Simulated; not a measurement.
Results at the PBE0-D4/def2-TZVP geometry: size of the dipole moment (B3LYP/def2-TZVPP) 1.06 D; HOMO energy (PBE0/def2-TZVPP) -7.23 eV; HOMO–LUMO gap (PBE0/def2-TZVPP) 6.45 eV.

(1) Which molecule gave them?
A. `C=NC(C)(N)F`
B. `C/C(F)=[CH]\[ZnH]`
C. `FB1CC1F`
D. `BOCCO`

## Answers

(1) B. The others give `FB1CC1F`: 1.79, -7.66, 6.44; `BOCCO`: 1.59, -8.19, 7.69; `C=NC(C)(N)F`: 1.39, -7.67, 7.12.

B3LYP here is the variant with VWN-RPA as its local correlation; programs differ in this.

Wall-clock time of a run on species here: PBE0-D4/def2-TZVP vibrational analysis, 91 s. It ran on 2 threads of Arm Neoverse V2. Shared host; development build.
